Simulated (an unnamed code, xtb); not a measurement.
**C2H4AlO: 11 structures ranked**

11 gas-phase structures of C2H4AlO, found in a search over its isomers (lower ones may exist). Each was relaxed with GFN2-xTB; where two conformers were screened, the lower at r2SCAN-D4/def2-SVP is listed:

A. `C1[CH2][Al][O]1`, a doublet
B. a doublet given by its coordinates
C. `[H]/[C]=[CH]\[AlH][OH]`, a doublet
D. `C=[CH][Al][OH]`, a doublet
E. `C=[C][O][AlH2]`, a doublet
F. `C[CH][O][Al]`, a doublet
G. a doublet given by its coordinates
H. `C=C[O][AlH]`, a doublet
I. `C=[C][AlH][OH]`, a doublet
J. `[H]/[C]=C/[O][AlH2]`, a doublet
K. `[H]/[C]=C\[O][AlH2]`, a doublet

G (Å):

| atom | x (Å) | y (Å) | z (Å) |
| --- | --- | --- | --- |
| C | 0.8819 | 0.1861 | 0.1596 |
| C | -0.3194 | 0.5177 | 0.5353 |
| Al | -0.0300 | -1.4828 | 0.9734 |
| O | 0.3020 | -2.0360 | 2.4834 |
| H | 1.7066 | 0.6868 | -0.3260 |
| H | -0.9231 | 1.4121 | 0.4938 |
| H | -0.6190 | -2.5097 | 0.0251 |
| H | 0.4783 | -2.3738 | 3.3502 |

Close contacts (Å): C1–C2 1.30, C1–Al3 2.07, C2–Al3 2.07, Al3–O4 1.64, C1–H5 1.08, C2–H6 1.08, Al3–H7 1.52, O4–H8 0.95.

B (Å):

```tsv
atom	x (Å)	y (Å)	z (Å)
C	-1.1827	4.2936	-0.5870
C	-0.3078	3.3390	-0.4219
Al	1.2710	1.9860	-0.6431
O	-0.0220	2.4175	0.4755
H	-1.9504	4.4910	0.1526
H	-1.1829	4.9233	-1.4579
H	2.6661	2.5405	-0.3326
H	1.0025	0.8066	-1.5853
```

Close contacts (Å): C1–C2 1.31, C2–Al3 2.09, C2–O4 1.32, Al3–O4 1.76, C1–H5 1.08, C1–H6 1.07, Al3–H7 1.53, Al3–H8 1.53.

Which do you expect lowest at r2SCAN-D4/def2-SVP, and how would the others follow?

Calculated order at r2SCAN-D4/def2-SVP: D (0.000), F (0.036), A (0.079), H (0.366), I (0.559), G (0.938), C (1.062), E (1.372), B (1.372), J (1.815), K (1.852) eV. Less than 1 kcal/mol parts D and F; F and A; E and B; J and K, so the order within those pairs means little.

Energies above the lowest of each column, in eV; the last columns are at B3LYP-D3(BJ)/def2-SVP geometries and were run for some of them only (a dash: not run or not comparable):

```tsv
structure	GFN2-xTB	HF/STO-3G	r2SCAN-D4/def2-SVP	B3LYP-D3(BJ)/def2-SVP	CCSD(T)/def2-SVP
D	0.502	1.906	0.000	0.000	0.000
F	0.823	0.358	0.036	0.023	0.201
A	0.758	0.000	0.079	0.290	0.355
H	0.000	1.622	0.366	0.385	–
I	0.737	1.519	0.559	–	–
G	0.794	3.135	0.938	–	–
C	0.995	2.159	1.062	–	–
E	0.584	1.248	1.372	–	–
B	0.827	1.118	1.372	–	–
J	1.099	1.881	1.815	–	–
K	1.052	1.922	1.852	–	–
```

CCSD(T)/def2-SVP puts D lowest of those it was run on; GFN2-xTB picks H, HF/STO-3G picks A. Some further structures that were screened fall inside this span and aren't listed. Flexible structures stand in one conformer each, not always the lowest. Frequencies (B3LYP-D3(BJ)/def2-SVP) were run for A, D, F alone. Open shells are spin-unrestricted, some with notable spin contamination.

Over these structures GFN2-xTB departs from r2SCAN-D4/def2-SVP by 0.484 eV on average once a common shift is removed. The r2SCAN-D4/def2-SVP energy: about 3.9 s on a shared host (unnamed code).

Hardware for the timed runs behind this: 2 threads of Intel Xeon at 2.5 GHz (Skylake/Cascade Lake). The machines were shared with other jobs. The unnamed code was a development build.
